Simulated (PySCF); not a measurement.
B(H)2(F)(OH2) (BFH₄O), SMILES BF.O (of its parts, which are bonded in the computed structure), neutral, multiplicity 1.

The structure is a stationary point at r2SCAN-D4/def2-TZVP.

Method: TDA-ωB97X/def2-SVPD (PySCF).

Vertical excitations. The molecule is in vacuum. State labels are in the subgroup Cs.

| state | symmetry | energy (eV) | λ (nm) | f | main pairs |
|---|---|---|---|---|---|
| S1 | A" | 7.40 | 168 | 0.010 | HOMO→LUMO 89 % |
| S2 | A" | 8.66 | 143 | 0.019 | HOMO→LUMO+1 66 %, HOMO→LUMO+3 16 % |
| S3 | A' | 9.07 | 137 | 0.098 | HOMO−1→LUMO 75 % |
| S4 | A' | 9.44 | 131 | 0.012 | HOMO→LUMO+2 81 % |
| S5 | A" | 9.45 | 131 | 0.087 | HOMO→LUMO+3 56 %, HOMO→LUMO+1 26 % |
| S6 | A" | 10.12 | 122 | 0.097 | HOMO→LUMO+4 55 %, HOMO→LUMO+5 26 % |
| S7 | A' | 10.20 | 122 | 0.113 | HOMO−2→LUMO 62 %, HOMO−1→LUMO 12 %, HOMO−4→LUMO 10 % |
| S8 | A' | 10.80 | 115 | 0.075 | HOMO−1→LUMO+1 53 %, HOMO−1→LUMO+3 18 %, HOMO−4→LUMO 9 %, HOMO→LUMO+6 8 % |
| S9 | A" | 10.81 | 115 | 0.039 | HOMO−1→LUMO+2 72 % |
| S10 | A" | 11.07 | 112 | 0.029 | HOMO−3→LUMO 36 %, HOMO→LUMO+7 21 %, HOMO→LUMO+5 15 %, HOMO−1→LUMO+2 7 % |
| T1 | A" | 7.28 | 170 | 0 | HOMO→LUMO 82 % |
| T2 | A" | 8.36 | 148 | 0 | HOMO→LUMO+1 56 %, HOMO→LUMO+3 16 % |
| T3 | A' | 8.59 | 144 | 0 | HOMO−1→LUMO 77 % |
| T4 | A" | 9.30 | 133 | 0 | HOMO→LUMO+3 48 %, HOMO→LUMO+1 30 % |
Triplets are in the Tamm–Dancoff approximation.
